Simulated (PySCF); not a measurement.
# Gas-phase XPS of (HZn-mu-OMe)2, computed

(HZn-mu-OMe)2, C₂H₈O₂Zn₂ (singlet state).
Cartesian coordinates in Å at the PBE0-D3(BJ)/def2-SVP level; atoms count from 1:
```xyz
14
C2H8O2Zn2 angstrom
Zn     0.980    0.044    1.114
H      2.015    0.108    2.255
O      0.878   -0.493   -0.751
C      1.874   -0.933   -1.622
Zn    -0.993   -0.099   -1.089
H     -2.020   -0.170   -2.237
O     -0.900    0.404    0.785
C     -1.872    0.954    1.620
H      1.461   -1.601   -2.399
H      2.656   -1.500   -1.085
H      2.373   -0.093   -2.142
H     -2.879    0.571    1.371
H     -1.680    0.704    2.679
H     -1.912    2.058    1.543
```

Computed with delta-SCF UKS SCAN, pcX-2 on the ionised atom (unc-x2c-TZVPall on a metal), pcseg-1 elsewhere, spin-free X2C in PySCF 2.14.0. Each binding energy is the total energy of the core-ionised species, with the hole localised on one atom, minus that of the ground state; both are solved self-consistently, so orbital relaxation is included.

**Question.** What binding energy does each computed site have?

**Answer.** 
| atom(s) | environment | level | binding energy (eV) | count |
| --- | --- | --- | --- | --- |
| O3/O7 | oxygen bonded to C and 2 Zn | O 1s | 537.41 | 2 |
| C4/C8 | carbon bonded to O and 3 H | C 1s | 292.13 | 2 |

**Question.** Which photon energy gives electrons from O 1s of O3/O7 a kinetic energy of 50 eV, and what is their de Broglie wavelength?

**Answer.** hν = 537.41 + 50 = 587.41 eV, recoil neglected; λ = 12.264 Å/√(E/eV) = 1.73 Å.

The first atom of each set that the bonding makes equivalent was ionised and stands for the set. Not every level is listed. No level of zinc is listed. Isolated species at its PBE0-D3(BJ)/def2-SVP geometry, gas phase. Metal 2p energies of this one-determinant scheme are less reliable than its 1s energies.

The run took 70 s wall on an Intel Xeon at 2.50 GHz with one thread, no GPU (shared host), and the process peaked at 0.73 GiB of memory.
